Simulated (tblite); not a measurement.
Compound: C5H12O2P2.
Atom-mapped SMILES: `[O:1]=[P:2]1([CH2:3][PH2:4])[CH2:5][CH2:6][O:7][CH2:8][CH2:9]1` (hydrogens: H10, H11 on C3; H12, H13 on P4; H14, H15 on C5; H16, H17 on C6; H18, H19 on C8; H20, H21 on C9)

Cartesian coordinates in Å at the GFN2-xTB level; atoms count from 1:
```xyz
21
C5H12O2P2 angstrom
O      0.858    1.658    0.573
P      0.529    0.407   -0.118
C      1.919   -0.342   -1.066
P      3.455   -0.573   -0.041
C     -0.846    0.568   -1.327
C     -2.099    0.848   -0.495
O     -2.425   -0.214    0.369
C     -1.521   -0.368    1.435
C     -0.153   -0.890    0.990
H      1.624   -1.298   -1.502
H      2.160    0.347   -1.883
H      3.336    0.647    0.619
H      2.819   -1.254    1.001
H     -0.972   -0.342   -1.913
H     -0.641    1.410   -1.990
H     -1.942    1.771    0.083
H     -2.972    0.976   -1.141
H     -1.999   -1.075    2.120
H     -1.381    0.593    1.954
H     -0.255   -1.843    0.472
H      0.495   -1.007    1.860
```

Computed with GFN2-xTB (tblite): harmonic, unscaled wavenumbers at the GFN2-xTB geometry, gas phase. Against measured fundamentals such values can be off by several per cent, at times by over 20. Modes of hydrogen on phosphorus can be 10 to 20 % off. One conformer, not necessarily the lowest.

Harmonic wavenumbers (cm⁻¹): 41.6, 92.4, 121.4, 165.8, 173.4, 213.6, 231.3, 260.4, 337.4, 394.4, 400.3, 410.2, 537.8, 617.3, 659.4, 697.6, 705.1, 760.8, 799.1, 841.1, 860.6, 871.8, 907.0, 941.6, 971.1, 997.4, 1039.3, 1053.0, 1084.9, 1126.2, 1129.7, 1133.0, 1146.4, 1175.1, 1224.8, 1260.8, 1269.9, 1292.2, 1330.8, 1343.1, 1389.7, 1404.8, 1410.2, 1451.9, 1460.3, 2254.0, 2340.7, 2867.7, 2868.7, 2923.7, 2956.6, 2961.6, 2962.2, 2966.0, 2969.1, 2988.1, 2992.8.

A = 2533, B = 699.4, C = 652.0 MHz; mass 166.031 u (most abundant isotopes); point group C1, symmetry number 1.

**Question.** Zero-point energy?

**Answer.** Half the sum of the wavenumbers: 35894 cm⁻¹ = 102.62 kcal/mol.

**Question.** Give the ideal-gas entropy at 350 K and 1 bar in the rigid-rotor, harmonic-oscillator model (classical rotation).

**Answer.** Translation 42.05, rotation 30.49, vibration 36.44: S = 109.0 cal/(mol K).

**Question.** And Cp and H(350 K) − H(0)?

**Answer.** Cp = 48.28 cal/(mol K), of which vibrations give 40.33 (their classical limit is 57 R = 113.3); H(350 K) − H(0) = 9.66 kcal/mol without the zero-point energy, 6.88 from vibrations.

**Question.** How do the functions run with temperature in this model?

**Answer.** 
| T (K) | S (cal/(mol K)) | Cp (cal/(mol K)) | H − H(0) (kcal/mol) | G − H(0) (kcal/mol) | ln q(vib) |
| --- | --- | --- | --- | --- | --- |
| 150 | 79.6 | 24.8 | 2.40 | -9.55 | 2.91 |
| 250 | 94.9 | 36.2 | 5.43 | -18.29 | 5.65 |
| 298.15 | 101.8 | 42.1 | 7.31 | -23.02 | 7.00 |
| 400 | 115.8 | 53.9 | 12.21 | -34.11 | 9.87 |
| 600 | 141.3 | 71.9 | 24.91 | -59.87 | 15.55 |
| 900 | 173.9 | 88.5 | 49.20 | -107.31 | 23.72 |

q(vib) and H(0) count from the zero-point level.

**Question.** What must be added to the electronic energy to get the Gibbs energy at 350 K and 1 bar?

**Answer.** ZPE + [H(350 K) − H(0)] − T·S = 102.62 + 9.66 − 38.14 = 74.14 kcal/mol.

**Question.** Blend soft modes into free rotors: weight 1/[1 + (100 cm⁻¹/ν̃)⁴] for the oscillator and the rest for a rotor with moment μB/(μ + B), μ = h/(8π²ν), B = 10⁻⁴⁴ kg m². What vibrational entropy results?

**Answer.** 34.17 cal/(mol K) in place of 36.44, which changes −T·S at 350 K by +0.79 kcal/mol.

**Question.** Which modes carry the vibrational entropy at 350 K?

**Answer.** 41.6 cm⁻¹: 5.50; 92.4 cm⁻¹: 3.92; 121.4 cm⁻¹: 3.39; 165.8 cm⁻¹: 2.79; 173.4 cm⁻¹: 2.70; 213.6 cm⁻¹: 2.31 cal/(mol K); the other 51 give 15.83 together.

Hindered rotation and anharmonicity are outside this model. Other conformers, if any are populated, would add a mixing term that is left out. The structure is chiral; the term R ln 2 for an equal mix with its mirror image is left out.
